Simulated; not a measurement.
The numbers below are computed, except where a source is named.
All-electron atom: O IV in 1s1.5 2s2 2p1 3p0.5 (fractional occupations, a model configuration).

Code: a radial shooting solver on a logarithmic mesh with Libxc functionals. Model: non-relativistic Kohn-Sham, B86b exchange with PBE correlation, spin-unpolarised, spherical densities, point nucleus.

Energy parts (eV):
total: -1643.998
kinetic: 1640.961
electron-nucleus: -3607.957
Hartree: 473.232
exchange-correlation: -150.234

Orbitals (lengths in bohr, moments of r in powers of bohr; <r^-3> diverges for s and p1/2; r(90%) holds 90 % of the orbital's charge):
orbital  occ.  eigenvalue (eV)  <r^-3>  r(90%)     <r>
1s        1.5        -630.5860       -   0.349  0.1952
2s          2         -89.1574       -    1.44  0.9274
2p          1         -75.6772   10.44    1.39  0.8474
3s          0         -27.7121       -    3.72   2.554
3p        0.5         -24.2112   1.814    3.89   2.628
3d          0         -19.9439  0.2144    3.90   2.530

The highest occupied level is 3p at -24.211 eV. The configuration is held as typed, so some empty levels lie below it. Summed over all electrons, <r^2> = 6.952 bohr^2, which gives a Langevin (diamagnetic) susceptibility term of -5.51 x 10^-6 cm^3/mol.

Cost: the run behind this needed 0.05 s (wall time) on one thread of Arm Neoverse V2. The host was shared with other jobs, which can slow a run.
